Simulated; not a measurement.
Program: an electronic-structure code.

Input file:

```yaml
crystal:
  periodic: [false, false, false]
  atoms:
    - { symbol: C, position_ang: [-1.268852, 0.023028, -1.097933] }
    - { symbol: C, position_ang: [-0.819769, 0.798623, 0.112308] }
    - { symbol: F, position_ang: [-1.698138, 0.913356, 1.152319] }
    - { symbol: Cl, position_ang: [0.509709, -1.580568, 2.482564] }
    - { symbol: C, position_ang: [0.594542, 1.036252, 0.361534] }
    - { symbol: Al, position_ang: [1.307887, -0.91647, 0.622536] }
    - { symbol: F, position_ang: [0.490337, -1.763978, -0.632996] }
    - { symbol: H, position_ang: [-2.352145, -0.199013, -1.095017] }
    - { symbol: H, position_ang: [-0.958368, 0.514022, -2.041724] }
    - { symbol: H, position_ang: [-0.555043, -0.975384, -0.989806] }
    - { symbol: H, position_ang: [0.82274, 1.658102, 1.246119] }
    - { symbol: H, position_ang: [1.145608, 1.35595, -0.543764] }
    - { symbol: H, position_ang: [2.801889, -0.898719, 0.43856] }
magnetization:
  spin_polarized: true
basis:
  gaussian: { orbitals: STO-3G }
hamiltonian:
  xc: blyp
md:
  timestep: 0.5
  n_steps: 25
  ensemble: nvt_langevin
  temperature: 700.0
  initial_velocities: maxwell_boltzmann
  seed: 466367
  friction: 0.02
  temperature_schedule: [{ n_steps: 500, end_temperature: 100.0 }]
```

Command:

```bash
$ dft run input.yaml --threads 1 --pin off --max-ram 2048MiB --backend cpu --events-out ev --progress --plain --runs-dir out
```

**Question.** Does this input run?

**Answer.** The input was rejected before any iteration.

```
Error: invalid value for `md.temperature_schedule`: takes 500 steps (the sum of its n_steps), more than the run's md.n_steps: 25 — raise that, or shorten the schedule
```

The BLYP/STO-3G dynamics run behind this (13 atoms in its input) lasted 0.02 s of wall time on one thread of Arm Neoverse V2. The host was shared, and the program was a development build.
